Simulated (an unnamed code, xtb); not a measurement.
One start relaxed at several levels (xtb for GFN2-xTB, else the unnamed code in def2-TZVP; the unnamed code runs restricted): C5H10S, drawn as C[C@@H]1SC1(C)C.

```xyz
16

S      0.8813     1.4878     0.9425
C     -1.1362    -0.3930     1.5648
C      0.8952    -1.2429     0.1651
C     -0.3021     1.0068    -0.3983
C     -0.0190    -0.0787     0.5682
C      0.3501     0.9503    -1.7813
H     -1.8534    -1.1043     1.1043
H     -0.7051    -0.8563     2.4770
H     -1.6867     0.5239     1.8673
H      1.1482    -1.8477     1.0611
H      0.3688    -1.8932    -0.5644
H      1.8491    -0.8919    -0.2795
H     -1.2954     1.4988    -0.3189
H      0.1268     1.8927    -2.3230
H     -0.0750     0.1032    -2.3589
H      1.4535     0.8442    -1.7259
```
Charge 0, spin multiplicity 1.

Bonds are judged by distance (1.2 times the sum of covalent radii, 1.32 for bridging hydrogen, 1.5 where pieces are held stiffly; atoms across a flat four-ring of two O, N, S or halogen bridges, and doubly bridged s-block atoms, are not joined).

```tsv
level	first stationary point	lowering from it (kcal/mol)	final structure	point group	C–C bonds (Å)	C–S bonds (Å)	C–H bonds (Å)	lowest mode (cm⁻¹)	rough cost (core-s, shared machine)
GFN2-xTB	minimum	0.0	same bonds	C1	1.488 to 1.510	1.815 to 1.825	1.086 to 1.090	140	-
PBE0-D3(BJ)	minimum	0.0	same bonds	C1	[?]	[?]	[?]	[?]	1000
```

Question: Estimate the withheld PBE0-D3(BJ) entries.

Answer: 
- PBE0-D3(BJ), C–C bonds (Å): 1.484 to 1.507
- PBE0-D3(BJ), C–S bonds (Å): 1.816 to 1.828
- PBE0-D3(BJ), C–H bonds (Å): 1.088 to 1.096
- PBE0-D3(BJ), lowest mode (cm⁻¹): 186

GFN2-xTB: Another start of this set ends 0.23 kcal/mol lower at this level (CC1(C)CCS1; C1).
